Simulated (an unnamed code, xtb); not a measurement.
**C2H8N2Zn: which of two structures lies lower**

Structure X is `C[N](C)[Zn][NH2]`, a singlet and structure Y is a singlet given by its coordinates. Both are isolated molecules in the gas phase, relaxed with PBE0-D4/def2-SVP.

X (Å):

```yaml
atoms:
  - { symbol: C, position_ang: [1.4283, -0.7268, 1.2566] }
  - { symbol: C, position_ang: [-0.1415, 0.2286, -0.2761] }
  - { symbol: N, position_ang: [0.7992, 0.4687, 0.7787] }
  - { symbol: N, position_ang: [1.4031, 3.8173, 2.0100] }
  - { symbol: Zn, position_ang: [1.1482, 2.1170, 1.4418] }
  - { symbol: H, position_ang: [0.6988, -1.4618, 1.6642] }
  - { symbol: H, position_ang: [2.1473, -0.5119, 2.0642] }
  - { symbol: H, position_ang: [1.9918, -1.2622, 0.4601] }
  - { symbol: H, position_ang: [0.3263, -0.2481, -1.1661] }
  - { symbol: H, position_ang: [-0.6074, 1.1645, -0.6253] }
  - { symbol: H, position_ang: [-0.9704, -0.4458, 0.0347] }
  - { symbol: H, position_ang: [1.1158, 4.0536, 2.9559] }
  - { symbol: H, position_ang: [2.3117, 4.2442, 1.8508] }
```

Y (Å):

```xyz
13

C    -0.3934    2.8766   -0.4593
C     1.1645   -1.6984    0.3895
N     0.0931   -0.7974    0.1239
N    -1.1875   -1.3651    0.0441
Zn   -0.1022    0.9925   -0.1531
H    -1.4249   -1.8514    0.9166
H    -1.2225   -2.0809   -0.6911
H    -1.4481    3.0711   -0.7116
H     1.0528   -2.2319    1.3614
H     2.1203   -1.1507    0.4299
H     1.2724   -2.4861   -0.3910
H    -0.1478    3.4733    0.4334
H     0.2234    3.2485   -1.2927
```

Close contacts (Å): C1–Zn5 1.93, C2–N3 1.42, N3–N4 1.40, N3–Zn5 1.82, C1–H8 1.10, C1–H12 1.10, C1–H13 1.10, C2–H9 1.11, C2–H10 1.10, C2–H11 1.11, N4–H6 1.03, N4–H7 1.03.

Problem. Estimate which is lower in electronic energy at CCSD(T)/def2-SVP + ΔMP2/def2-TZVPP, and by roughly how much.

Solution. The CCSD(T)/def2-SVP + ΔMP2/def2-TZVPP calculation puts structure X lower, by 1.164 eV.

How the difference moves with the method:

```
                             level          geometry  E(Y) − E(X) (eV)  departure from the last row (eV)  job, with rough time for the two
                  PBE0-D4/def2-SVP  PBE0-D4/def2-SVP              +0.880                            −0.284                optimisation, 70 s
                       HF/def2-SVP  PBE0-D4/def2-SVP              +1.021                            −0.143           part of the CCSD(T) run
                      MP2/def2-SVP  PBE0-D4/def2-SVP              +0.955                            −0.210           part of the CCSD(T) run
                  CCSD(T)/def2-SVP  PBE0-D4/def2-SVP              +0.910                            −0.254                      single point
CCSD(T)/def2-SVP + ΔMP2/def2-TZVPP  PBE0-D4/def2-SVP              +1.164                                                  single point, 89 s
```

None of the levels shown reverses the order. The largest departure from CCSD(T)/def2-SVP + ΔMP2/def2-TZVPP is that of PBE0-D4/def2-SVP, 0.284 eV. Levels run at GFN2-xTB geometries aren't shown. The last row adds to CCSD(T) the change of the MP2 difference between the two basis sets, here +0.254 eV, a large step that makes the value less sure.

With thermal terms from frequencies at re-optimised GFN2-xTB minima (ideal gas, soft modes damped towards free rotors, one conformer each, 298.15 K, 1 atm): the zero-point term adds −0.008 eV; ΔH is +1.158 and ΔG +1.137 eV.

The correlated steps freeze 9 core orbitals; the last core shell of Zn is correlated, in a basis made for valence electrons. Programs: unnamed code, xtb 6.7.1; the last row on 2 threads of Arm Neoverse V2 on a shared host.
